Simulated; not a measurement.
Valence configurations of Ac III (all share [Rn]). Method: Dirac Kohn-Sham, BLYP, spin-unpolarised, spherical densities, finite nucleus; open shells fill j = l - 1/2 first; Fermi nuclear charge, rms radius 5.6697 fm; computed with a radial shooting solver on a logarithmic mesh with Libxc functionals. Energies are relative to 7s1; eigenvalues in eV.

\begin{tabular}{lrrrrr}
valence & E (eV) & e(5f5/2) & e(6d3/2) & e(7p1/2) & e(7s1/2) \\ \hline
7s1 & 0.000 & - & - & - & -14.662 \\
6d0.5 7s0.5 & 0.111 & - & -14.009 & - & -14.300 \\
6d1 & 0.290 & - & -13.513 & - & - \\
7s0.5 7p0.5 & 1.787 & - & - & -11.324 & -14.910 \\
5f1 & 2.446 & -9.834 & - & - & - \\
7p1 & 3.587 & - & - & -11.538 & - \\
\end{tabular}

NIST lists [Rn] 7s1 as the ground configuration; this level of theory agrees among the configurations tried. The energies are those of spherical spin-averaged densities, not of single terms.

Cost: 6 timed runs behind this took 0.19 to 0.21 s of wall time each (median 0.2 s), on one thread (processor not recorded).
